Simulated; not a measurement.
C3H9InO3 (`C[O][In]([O]C)[O]C`). Charge 0, multiplicity 1. In: def2 effective core potential.

Cartesian coordinates in Å:
```
C -0.530 -0.022 2.919
O 0.459 0.028 1.918
In 0.000 0.000 0.001
O 1.428 0.070 -1.357
C 2.788 0.139 -1.002
O -1.888 -0.096 -0.560
C -2.259 -0.118 -1.918
H -1.122 -0.945 2.885
H -0.028 0.016 3.892
H -1.227 0.824 2.870
H 3.121 -0.732 -0.423
H 3.377 0.171 -1.924
H 3.030 1.038 -0.420
H -1.941 0.782 -2.459
H -1.858 -0.988 -2.453
H -3.351 -0.169 -1.969
```

Problem. What are the harmonic wavenumbers in cm⁻¹ at PBE0-D4/def2-TZVP (finite differences of forces, unscaled)? (Estimate.)

Solution. The program gave: 31, 32, 36, 54, 54, 57, 113, 113, 163, 183, 238, 239, 513, 556, 557, 1105, 1105, 1120, 1174, 1174, 1174, 1189, 1189, 1189, 1477, 1477, 1479, 1491, 1491, 1491, 1493, 1494, 1495, 2994, 2994, 2996, 3050, 3050, 3051, 3076, 3076, 3077.

Problem. Is this a minimum?

Solution. Yes, all 42 modes are real.

Problem. Give the ideal-gas thermochemistry at 298.15 K and 1 bar (rigid rotor, harmonic oscillator; point group C3h, symmetry number 3).

Solution. Zero-point energy 323.6 kJ/mol; H(298) − E = 358.6 kJ/mol; entropy 489.6 J/(mol·K), of which translation 175.4, rotation 113.7, vibration 200.5; G(298) − E = 212.6 kJ/mol. Modes under 100 cm⁻¹ are hindered rotations or soft bends, so the harmonic entropy is rough.

Problem. And at 400, 500, 600, 800 and 1000 K?

Solution. 
| T (K) | H − E (kJ/mol) | S (J/mol/K) | G − E (kJ/mol) |
| --- | --- | --- | --- |
| 400 | 375.7 | 538.9 | 160.2 |
| 500 | 395.0 | 581.9 | 104.1 |
| 600 | 416.6 | 621.1 | 43.9 |
| 800 | 465.4 | 691.1 | -87.5 |
| 1000 | 520.2 | 752.1 | -231.9 |

Problem. Rotational constants (cm⁻¹)?

Solution. 0.05465, 0.05458, 0.02773.

Wall-clock times of runs on this molecule (16 atoms): PBE0-D4/def2-TZVP relaxation, 42 s; PBE0-D4/def2-TZVP vibrational analysis, 3.6 min. They ran on one NVIDIA H100 GPU, with 2 threads of AMD EPYC 7R13. The hosts and some GPUs were shared, and the program was a development build.
